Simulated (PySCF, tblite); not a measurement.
Isomers of C7H14O2Si, one GFN2-xTB conformer each. Single-point energies are computed at PBE0/pcSseg-1 (PySCF, gas phase, no added dispersion term), electronic only.

Question: Rank them by PBE0/pcSseg-1 energy, lowest first (kJ/mol).
A. `[CH3:1][SiH2:2][C@H:3]([O:4][CH:5]1[CH2:6][CH2:7]1)[C:8]([CH3:9])=[O:10]` with C1–Si2–C3–O4 177°, Si2–C3–O4–C5 147°, C3–O4–C5–C6 -84°, Si2–C3–C8–C9 94°
B. `[CH3:1][CH2:2][CH2:3][Si@@H:4]1[CH2:5][CH2:6][C@@H:7]1[O:8][CH:9]=[O:10]` with C1–C2–C3–Si4 179°, C2–C3–Si4–C5 52°, C6–C7–O8–C9 -142°, C7–O8–C9–O10 0°, C3–Si4–C5–C6 -103°, Si4–C5–C6–C7 -18°, C5–C6–C7–O8 140°, C3–Si4–C7–C6 90°
C. `[CH3:1][C:2](=[O:3])[O:4][SiH2:5][C:6]([CH3:7])=[C:8]([CH3:9])[CH3:10]` with C1–C2–O4–Si5 179°, C2–O4–Si5–C6 72°, O4–Si5–C6–C7 -4°
D. `[O:1]=[C:2]([CH2:3][O:4][SiH3:5])[CH:6]1[CH2:7][CH2:8][CH2:9][CH2:10]1` with O1–C2–C3–O4 -3°, C2–C3–O4–Si5 5°, O1–C2–C6–C7 -27°, C2–C6–C7–C8 140°, C6–C7–C8–C9 -39°, C7–C8–C9–C10 42°, C8–C9–C10–C6 -28°

Answer: C (0.0), D (61.1), B (125.5), A (214.7).

As drawn, the lowest has a C(=O)–O unit, an Si–O bond and a C=C bond outside aromatic rings, which the highest lacks; the highest has a three-membered ring, which the lowest lacks. GFN2-xTB itself gives, in the same order: 42.7, 0.0, 225.0, 279.9. GFN2-xTB puts O=C(CO[SiH3])C1CCCC1 lowest instead; measured from each level's own lowest isomer, the values differ by up to 99.5 kJ/mol (CCC[Si@@H]1CC[C@@H]1OC=O: 225.0 against 125.5).

Question: Which frontier levels, dipoles and rotational constants go with these structures?

Answer: 
```json
{"SMILES": "CC(=O)O[SiH2]C(C)=C(C)C", "HOMO (eV, PBE0/pcSseg-1)": "-6.85", "LUMO (eV)": "-0.05", "dipole (D)": "1.79", "A, B, C (MHz)": "2395, 590.8, 524.9"}
{"SMILES": "O=C(CO[SiH3])C1CCCC1", "HOMO (eV, PBE0/pcSseg-1)": "-7.48", "LUMO (eV)": "-0.80", "dipole (D)": "4.11", "A, B, C (MHz)": "2983, 546.8, 525.5"}
{"SMILES": "CCC[Si@@H]1CC[C@@H]1OC=O", "HOMO (eV, PBE0/pcSseg-1)": "-7.37", "LUMO (eV)": "0.00", "dipole (D)": "1.25", "A, B, C (MHz)": "1342, 980.3, 763.7"}
{"SMILES": "C[SiH2][C@H](OC1CC1)C(C)=O", "HOMO (eV, PBE0/pcSseg-1)": "-6.88", "LUMO (eV)": "-0.52", "dipole (D)": "1.99", "A, B, C (MHz)": "1560, 732.1, 586.3"}
```

Question: What happens when harmonic zero-point energies from GFN2-xTB frequencies are added?

Answer: 
```tsv
SMILES	ZPE (kJ/mol)	electronic (kJ/mol)	with ZPE (kJ/mol)
CC(=O)O[SiH2]C(C)=C(C)C	502.8	0.0	0.0
O=C(CO[SiH3])C1CCCC1	511.6	61.1	69.9
CCC[Si@@H]1CC[C@@H]1OC=O	518.8	125.5	141.5
C[SiH2][C@H](OC1CC1)C(C)=O	500.1	214.7	212.0
```

The zero-point energies span 18.7 kJ/mol. The order is unchanged.

Wall-clock times with 24 atoms in the input: PBE0/pcSseg-1 NMR shielding in PySCF (4 runs), 67 s to 1.8 min each. They ran on one thread of various Arm Neoverse processors. Each time covers all that its run computed. The hosts were shared, so the times are rough.
